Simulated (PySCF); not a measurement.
C₂H₈FNSi₂, SMILES [SiH2]1C[C@@H]([Si@H]1N)F. Heavy atoms are numbered as in [NH2:1][Si@H:2]1[SiH2:3][CH2:4][C@@H:5]1[F:6]. Hydrogens are named by the atom that carries them.

Coordinates come from a r2SCAN-D4/def2-SVP optimisation. The structure was generated by enumeration; whether it is a known compound was not checked. One conformer was computed; it need not be the lowest.

Method: PBE/def2-TZVP (PySCF).

Atomic charges (e), one atom of each kind:

| atom | Löwdin | IAO | meta-Löwdin | Mulliken |
|---|---|---|---|---|
| N1 (NH2) | -0.26 | -0.82 | -0.70 | -0.60 |
| Si2 (SiH) | 0.13 | 0.71 | 0.58 | 0.27 |
| Si3 (SiH2) | 0.19 | 0.36 | 0.26 | 0.03 |
| C4 (CH2) | -0.37 | -0.54 | -0.44 | -0.27 |
| C5 (CH) | -0.46 | -0.11 | -0.04 | 0.05 |
| F6 | 0.10 | -0.32 | -0.31 | -0.21 |
| H on N1 | 0.16 | 0.28 | 0.24 | 0.23 |
| H on Si2 | -0.01 | -0.11 | -0.08 | -0.02 |
| H on Si3 | -0.03 | -0.09 | -0.07 | -0.02 |
| H on C4 | 0.15 | 0.16 | 0.13 | 0.12 |
| H on C5 | 0.14 | 0.13 | 0.11 | 0.07 |

Problem. Give the Mayer and Wiberg (Löwdin basis) orders of the bonds. (Estimate from the structure and the level; the computed values follow.)

Solution. 
```tsv
bond	Mayer	Wiberg
N1–Si2	1.19	1.59
Si2–Si3	0.94	1.02
Si3–C4	0.96	1.10
Si2–C5	0.88	1.01
C4–C5	0.96	1.24
C5–F6	1.01	1.64
```
